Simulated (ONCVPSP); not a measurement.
**How hard is this Pd (Z = 46) ONCV potential?**

palladium (Pd), optimised norm-conserving Vanderbilt (ONCV), made with ONCVPSP 4.0.1 (LDA (Perdew-Wang 92), scalar-relativistic). Core [Ar] 3d10, reference 4s2 4p6 4d10. Waves: 4s: rc 1.30 bohr, ncon 4, nbas 8, qcut 8.5 1/bohr, 2 projectors, debl 1.5 Ha; 4p: rc 1.00 bohr, ncon 4, nbas 7, qcut 9.3 1/bohr, 2 projectors, debl 3.5 Ha; 4d: rc 2.10 bohr, ncon 4, nbas 8, qcut 6.9 1/bohr, 2 projectors, debl 2.3 Ha. Local part: polynomial inside 0.95 bohr (lpopt 1, dvloc0 0 Ha). Core correction: Teter function, fcfact 3, rcfact 1.75.

In the s channel the program set the typed energies aside and used -3.140, 0.250 Ha.

Task: For each optimised wave give the share of its norm inside rc, the residual kinetic energy above qcut (Ha) and the cutoffs (Ha) for errors of 10, 1, 0.1 and 0.01 mHa per electron.

Result:

| wave | norm inside rc | residual KE | 10 mHa | 1 mHa | 0.1 mHa | 0.01 mHa |
| --- | --- | --- | --- | --- | --- | --- |
| 4s | 0.866 | 5.6e-05 | 24.2 | 30.0 | 35.0 | 94.0 |
| s projector 2 | 0.072 | 4.3e-05 | 21.8 | 28.9 | 34.3 | 52.9 |
| 4p | 0.496 | 1.2e-03 | 33.2 | 44.6 | 121.7 | 147.0 |
| p projector 2 | 0.041 | 3.4e-04 | 18.8 | 36.9 | 115.0 | 200.2 |
| 4d | 0.794 | 1.0e-05 | 15.5 | 18.9 | 21.5 | 24.3 |
| d projector 2 | 0.195 | 9.2e-05 | 16.8 | 20.6 | 23.9 | 58.6 |

The occupied waves need 45 Ha and 122 Ha for 1 and 0.1 mHa. 1 of 4 tests not solved or not reliable.

Timing: the ONCVPSP run behind this took 4.2 s of wall time on one thread (processor not recorded).
